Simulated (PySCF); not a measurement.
# A small calculation by hand: dipole moment from atomic charges

Al(H)(F)2(SH2) (AlF2H3S), SMILES S.[F][AlH][F] (of its parts, which are bonded in the computed structure), neutral, multiplicity 1. Atoms are numbered in the order given.

```xyz
7

Al     0.8200     0.4621     0.0000
H      1.0267     2.0181     0.0000
F      1.0510    -0.4120     1.4165
F      1.0510    -0.4120    -1.4165
S     -1.7164     0.0681     0.0000
H     -1.5710    -0.8489     0.9856
H     -1.5710    -0.8489    -0.9856
```
Charge 0, spin multiplicity 1.

Geometry optimised at TPSSh-D3(BJ)/def2-SVP.

Charges (e) from PBE/def2-TZVPD run with PySCF:

```tsv
atom	IAO	ESP fit
Al1	1.116	1.019
H2	-0.231	-0.286
F3	-0.582	-0.473
F4	-0.582	-0.473
S5	-0.022	-0.166
H6	0.150	0.190
H7	0.150	0.190
```

The dipole moment of the full density is 3.60 D.

What dipole moment does each set of point charges give, and which comes closer to that of the density?


μ = Σ q r, and 1 e Å = 4.8032 D.
IAO: Σ q r = (-0.979, 0.273, 0.000) e Å, |μ| = 4.88 D.
ESP fit: Σ q r = (-0.764, -0.050, 0.000) e Å, |μ| = 3.68 D.
ESP fit comes closer in size. Point charges leave out the atoms' own dipoles (lone pairs, polarised bonds); fits to the potential absorb them, partitions of the density don't.
